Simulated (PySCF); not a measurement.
GeHOF3

GeHOF3 is a small molecule, neutral, singlet. The structure, one conformer, was relaxed in the gas phase by PBE0-D3(BJ)/def2-SVP. No frequency run checks that it is a minimum.

SMILES: [OH][Ge]([F])([F])[F]

Coordinates in Å:
```
Ge1     0.245   -0.163    0.065
O2     -1.365    0.376    0.395
F3      0.317   -1.191   -1.298
F4      1.322    1.125   -0.256
F5      0.817   -1.013    1.422
H6     -1.788    0.812   -0.356
```

Shieldings: GIAO PBE0/pcSseg-2. Shifts are against computed references at the same level: H TMS (σ 31.24 ppm). Core levels by delta-SCF with SCAN, pcX-2 on the ionised atom and pcseg-1 elsewhere, spin-free X2C; from the vacuum level, for chosen atoms.

**Question.** Give the shieldings and core levels atom by atom.

**Answer.** 
```csv
atoms,bonded to,σ (ppm),δ (ppm),core level (eV)
Ge1,3 F + 1 O,1445.5,-,-
O2,1 Ge + 1 H,291.2,-,1s 540.27
F3,1 Ge,341.2,-,1s 693.05
F4,1 Ge,341.1,-,1s 693.04
F5,1 Ge,357.1,-,1s 693.23
H6,1 O,29.19,2.06,-
```

Values are those of this one static structure; atoms that internal rotation interchanges would show their mean in an NMR spectrum.

**Question.** By CAM-B3LYP/def2-SVPD (TDDFT singlets, Tamm-Dancoff triplets, ionisation by delta-SCF), where does absorption start, and what does vertical ionisation take?

**Answer.** The lowest singlet lies at 7.62 eV (f 0.030), the strongest of the first 6 at 8.71 eV (f 0.109), the lowest triplet at 7.04 eV; vertical ionisation takes 13.86 eV.

Shieldings and excitations lack spin-orbit coupling, which matters at and next to atoms heavier than Zn.

The 3 runs behind this took 92 s in all, one thread each of Arm Neoverse V1 on a shared host, launched as `OMP_NUM_THREADS=1 python cluster_run.py task.json out`.
